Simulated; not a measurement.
A set of 12 reactions (hydrogen abstraction), with CCSD(T)/CBS values in kJ/mol:

| reaction | ΔE |
| --- | --- |
| `[SiH3][O][SnH3]` + `F[C](F)F`• → `[SiH3][O][SnH2]`• + `FC(F)F` | -141.4 |
| `C[O][InH][O]C` + `F[C](F)F`• → `C[O][In][O]C`• + `FC(F)F` | -167.8 |
| `[CH3][GeH2][CH3]` + F• → `[CH2][GeH2][CH3]`• + H–F | -134.5 |
| `CC(C)C` + H• → `C[C](C)C`• + H₂ | -20.7 |
| `OB(O)[TeH]` + H• → `OB(O)[Te]`• + H₂ | -147.6 |
| `OB(O)[TeH]` + `F[C](F)F`• → `OB(O)[Te]`• + `FC(F)F` | -165.8 |
| GeH₄ + `[OH]`• → `[GeH3]`• + H₂O | -146.7 |
| `[OH][GeH]([F])[F]` + H• → `[OH][Ge]([F])[F]`• + H₂ | -63.9 |
| `CO[SiH](F)[SeH]` + `F[C](F)F`• → `CO[Si](F)[SeH]`• + `FC(F)F` | -63.7 |
| `Cl[SiH2][SeH]` + F• → `Cl[SiH][SeH]`• + H–F | -202.7 |
| `C[O][GaH][O]C` + `[OH]`• → `C[O][Ga][O]C`• + H₂O | -161.1 |
| `[CH3][GeH2][CH3]` + `[OH]`• → `[CH3][GeH][CH3]`• + H₂O | -144.2 |

Computed with an electronic-structure code on PBE0-D4/def2-TZVP structures; ΔE is electronic, products minus reactants. CCSD(T)/CBS is the MP2 limit (def2-TZVPP, def2-QZVPP) plus CCSD(T) − MP2 in def2-TZVPP, frozen cores. This one scheme is used for every species, atoms too. Functionals use def2-TZVPP. HSE06 is defined as in plane-wave codes. Open shells (•) are unrestricted, without spin–orbit coupling. Spin–orbit coupling would lower the free atoms: a little for F. def2 core potentials past Kr. Bonds to Ga, Ge, In, Se, Sn, Te are less sure, by a few kJ/mol each and by 10 to 20 or more in all where they break to atoms, as the def2 sets lack core-valence functions. Scalar relativity is left out up to krypton. One conformer a species, not always the lowest.

Task: Give the mean, mean absolute and largest difference (level minus CCSD(T)/CBS, kJ/mol) for: PBE-D4, BLYP-D4, B97M-V, r2SCANh-D4, HSE06-D4, CAM-B3LYP-D4, PBE-QIDH, revPBE, HSE06, HF/def2-TZVPP, HF/def2-QZVPP, MP2/def2-QZVPP, HF/CBS(def2), MP2/CBS(def2). (Estimate.)

Result: the program gave:
```
         level   mean  mean absolute  largest
        PBE-D4   -9.4           13.8    -30.2
       BLYP-D4  -10.9           13.4    -43.0
        B97M-V    5.4            9.0     20.7
    r2SCANh-D4    0.7            8.3    -21.9
      HSE06-D4    0.5            4.4     10.1
  CAM-B3LYP-D4    0.1            6.4    -14.6
      PBE-QIDH    4.6            4.8     14.7
        revPBE   -9.6           12.5    -35.9
         HSE06   -0.2            4.3     -9.2
 HF/def2-TZVPP   40.8           42.6    110.2
 HF/def2-QZVPP   40.3           42.1    108.8
MP2/def2-QZVPP   -6.2           13.1    -23.8
  HF/CBS(def2)   40.2           42.0    108.6
 MP2/CBS(def2)   -7.4           14.8    -25.7
```

The largest T1 diagnostic in the set is 0.022, for `C[O][In][O]C`• (customary mark 0.045).

CCSD(T)/CBS is a level of theory with its own doubt, and the functionals carry their triple-zeta basis error, so these figures describe this set and don't rank the functionals.

Wall times of runs on species here (2 to 14 atoms): BLYP-D4/def2-TZVPP single point (27 runs), 0.1 to 8.5 s each on 2 to 4 threads, plus one NVIDIA H100 GPU for one of the runs; CAM-B3LYP-D4/def2-TZVPP single point (27 runs), 0.1 to 20 s each on 2 to 4 threads, plus one NVIDIA H100 GPU for one of the runs; CCSD(T)/def2-QZVPP single point (8 runs), 0.15 to 44 s each on 2 to 4 threads, plus one NVIDIA H100 GPU for one of the runs; PBE0-D4/def2-TZVP vibrational analysis (26 runs), 0.15 s to 4.2 min each on 2 to 4 threads, plus one NVIDIA H100 GPU for 2 of the runs. They ran on various AMD EPYC, Arm Neoverse and Intel Xeon processors (where recorded). Some hosts and some GPUs were shared, so the times are rough. The program was a development build.
